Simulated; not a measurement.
Results at the PBE0-D4/def2-TZVP geometry: HOMO–LUMO gap (B3LYP/def2-TZVPP) 7.39 eV; LUMO energy (PBE0/def2-TZVPP) 0.15 eV; HOMO–LUMO gap (PBE0/def2-TZVPP) 7.83 eV.

(1) Which molecule gave them?
A. `O=C1N[Si]1(O)F`
B. `CC1=CB1`
C. `B1C=CC1`
D. `BC#CC`

## Answers

(1) B. The others give `O=C1N[Si]1(O)F`: 6.41, -0.36, 6.89; `B1C=CC1`: 6.87, -0.40, 7.33; `BC#CC`: 5.06, -1.99, 5.46.

B3LYP here is the variant with VWN-RPA as its local correlation; programs differ in this.

Wall times of runs on species here: PBE0-D4/def2-TZVP vibrational analysis (4 runs), 38 s to 2 min each. They ran on 2 to 4 threads of AMD EPYC 9R45 or Arm Neoverse V1. Shared hosts; development build.
